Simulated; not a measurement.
CH₅ClFSi (charge -1), singlet: a relaxation.

Input (in.yaml):

```yaml
crystal:
  periodic: [false, false, false]
  atoms:
    - {symbol: Cl, position_ang: [-2.362000, -1.255658, 0.683502]}
    - {symbol: C, position_ang: [0.049775, 0.062758, 0.877192]}
    - {symbol: Si, position_ang: [0.284906, 0.114939, -0.979230]}
    - {symbol: F, position_ang: [1.313623, 0.756237, 1.041878]}
    - {symbol: H, position_ang: [-0.760444, 0.681814, 1.362496]}
    - {symbol: H, position_ang: [0.110680, -0.921294, 1.427761]}
    - {symbol: H, position_ang: [0.435396, 1.572401, -1.291306]}
    - {symbol: H, position_ang: [1.598819, -0.568651, -1.204117]}
    - {symbol: H, position_ang: [-0.670655, -0.442546, -1.918276]}
basis:
  gaussian: {orbitals: def2-TZVPD}
total_charge: -1
hamiltonian: {xc: pbe0, dispersion: d4}
relax: {f_tol: 0.005, max_steps: 200}
```

Launched with

```bash
dft run in.yaml --threads 4 --pin off --events-out ev --progress --plain --max-ram 9574MiB
```

Output of the program:

```
Functional definition: PBE0
  name "PBE0"
  cite "Adamo & Barone, J. Chem. Phys. 110, 6158 (1999) doi:10.1063/1.478522"
  cite "Perdew, Burke & Ernzerhof, Phys. Rev. Lett. 77, 3865 (1996) doi:10.1103/PhysRevLett.77.3865"
  parent pbe
  parameter a = 0.25
  parameter kappa = 0.804
  parameter beta = 0.06672455060314922
  exchange = (1 - a)*pbe_x(kappa = kappa, mu = beta*pi^2/3) + a*exact_x
  correlation = pbe_c(beta = beta)
1230 factors; their error is unknown
mean field evaluation 1: about -24226.0289 eV, gradient 2.8e1 eV
mean field evaluation 2: about -24224.7522 eV, gradient 4.3e1 eV
mean field evaluation 4: about -24227.8224 eV, gradient 1.3e0 eV
mean field evaluation 8: about -24227.8590 eV, gradient 4.6e-2 eV
mean field -24227.85897475 eV, -890.3573950896 hartree, gradient 3.3e-5 eV, S^2 0.000000; 0 other end points of the search recorded, 0 dependent functions left out
the calculation of the forces begins
reference -24227.85902117 eV, -890.3573967954 hartree; 26, 26 occupied and 185, 185 virtual orbitals, 1230 factors
relax step   1: F+E_penalty+E_count = -24228.02399664 eV  Δ(F+E_penalty+E_count) = +0.000e0 eV  max|allowed force component| = 1.129e0 eV/Å  Δτ_max = 0.0000 Å  (26 SCF iters, accepted)
relax step   2: F+E_penalty+E_count = -24228.31496066 eV  Δ(F+E_penalty+E_count) = -2.910e-1 eV  max|allowed force component| = 5.498e-1 eV/Å  Δτ_max = 0.1945 Å  (32 SCF iters, accepted)
relax step   3: F+E_penalty+E_count = -24228.37448014 eV  Δ(F+E_penalty+E_count) = -5.952e-2 eV  max|allowed force component| = 5.157e-1 eV/Å  Δτ_max = 0.0919 Å  (29 SCF iters, accepted)
relax step   4: F+E_penalty+E_count = -24228.41504077 eV  Δ(F+E_penalty+E_count) = -4.056e-2 eV  max|allowed force component| = 1.367e-1 eV/Å  Δτ_max = 0.1695 Å  (29 SCF iters, accepted)
relax step   5: F+E_penalty+E_count = -24228.42108829 eV  Δ(F+E_penalty+E_count) = -6.048e-3 eV  max|allowed force component| = 5.827e-2 eV/Å  Δτ_max = 0.0481 Å  (30 SCF iters, accepted)
relax step   6: F+E_penalty+E_count = -24228.42201143 eV  Δ(F+E_penalty+E_count) = -9.231e-4 eV  max|allowed force component| = 5.170e-2 eV/Å  Δτ_max = 0.0206 Å  (31 SCF iters, accepted)
relax step   7: F+E_penalty+E_count = -24228.42233995 eV  Δ(F+E_penalty+E_count) = -3.285e-4 eV  max|allowed force component| = 2.633e-2 eV/Å  Δτ_max = 0.0358 Å  (32 SCF iters, accepted)
relax step   8: F+E_penalty+E_count = -24228.42259702 eV  Δ(F+E_penalty+E_count) = -2.571e-4 eV  max|allowed force component| = 9.210e-3 eV/Å  Δτ_max = 0.0191 Å  (32 SCF iters, accepted)
relax step   9: F+E_penalty+E_count = -24228.42260101 eV  Δ(F+E_penalty+E_count) = -3.983e-6 eV  max|allowed force component| = 3.279e-3 eV/Å  Δτ_max = 0.0005 Å  (33 SCF iters, accepted)
Total energy: -24228.42264785 eV, -890.3781096938 hartree
Atom 0 at    -2.550805    -1.363435     0.556291 Å, force    -0.000328    -0.000174     0.000090 eV/Å
Atom 1 at     0.198480     0.144973     0.911788 Å, force     0.001259     0.000588    -0.002386 eV/Å
Atom 2 at     0.304240     0.125592    -0.975559 Å, force    -0.001717    -0.000914     0.000510 eV/Å
Atom 3 at     1.356033     0.794340     1.411851 Å, force     0.003279     0.001844     0.001549 eV/Å
Atom 4 at    -0.684350     0.676756     1.266453 Å, force    -0.001672    -0.000671    -0.000130 eV/Å
Atom 5 at     0.151154    -0.860816     1.329062 Å, force    -0.001469    -0.001045    -0.000117 eV/Å
Atom 6 at     0.448316     1.542694    -1.438065 Å, force     0.000154     0.000135     0.000264 eV/Å
Atom 7 at     1.585975    -0.550930    -1.352815 Å, force     0.000189     0.000073     0.000265 eV/Å
Atom 8 at    -0.808944    -0.509174    -1.709106 Å, force     0.000306     0.000164    -0.000045 eV/Å
Dipole moment:     1.252558     0.670793    -0.241506 e Å

[the SCF lines of later steps are left out]
```

The run took about 60 s on 4 CPU threads of an Intel Xeon (shared host).
